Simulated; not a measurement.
Hs9+, 99 electrons, occupied as [Rn] 5f13. Calculated with a radial shooting solver on a logarithmic mesh with Libxc functionals: non-relativistic Kohn-Sham, PBEsol, spin-polarised, spherical densities, point nucleus; open shells are filled with parallel spins first (spin-orbit coupling, left out, can overturn this in heavy ions); relativity is left out, which matters for an element this heavy.

Normalised radial functions P(r) = r R(r), r in bohr:

| r | 5f up | 5f down |
|---|---|---|
| 0.001952 | 0.0000 | 0.0000 |
| 0.002603 | 0.0000 | 0.0000 |
| 0.003472 | 0.0000 | 0.0000 |
| 0.00463 | 0.0000 | 0.0000 |
| 0.006176 | 0.0001 | 0.0001 |
| 0.008237 | 0.0002 | 0.0002 |
| 0.01099 | 0.0005 | 0.0005 |
| 0.01454 | 0.0015 | 0.0015 |
| 0.01939 | 0.0041 | 0.0041 |
| 0.02586 | 0.0110 | 0.0109 |
| 0.03449 | 0.0279 | 0.0279 |
| 0.046 | 0.0667 | 0.0667 |
| 0.06135 | 0.1464 | 0.1463 |
| 0.08183 | 0.2876 | 0.2874 |
| 0.1091 | 0.4893 | 0.4891 |
| 0.1444 | 0.6819 | 0.6815 |
| 0.1926 | 0.7248 | 0.7244 |
| 0.2569 | 0.4341 | 0.4337 |
| 0.3426 | -0.2088 | -0.2090 |
| 0.457 | -0.9241 | -0.9237 |
| 0.6095 | -1.2919 | -1.2910 |
| 0.8129 | -1.1502 | -1.1497 |
| 1.084 | -0.7210 | -0.7219 |
| 1.435 | -0.3254 | -0.3270 |
| 1.913 | -0.0932 | -0.0941 |
| 2.552 | -0.0151 | -0.0153 |
| 3.404 | -0.0011 | -0.0012 |

5f up: eigenvalue -189.92 eV, 1 radial node at r = 0.316 bohr, <r> = 0.741 bohr, 90 % of the charge inside 1.11 bohr. 5f down: eigenvalue -189.13 eV, 1 radial node at r = 0.316 bohr, <r> = 0.742 bohr, 90 % of the charge inside 1.11 bohr.

The run behind this needed 0.18 s (wall time) on one thread (processor not recorded).
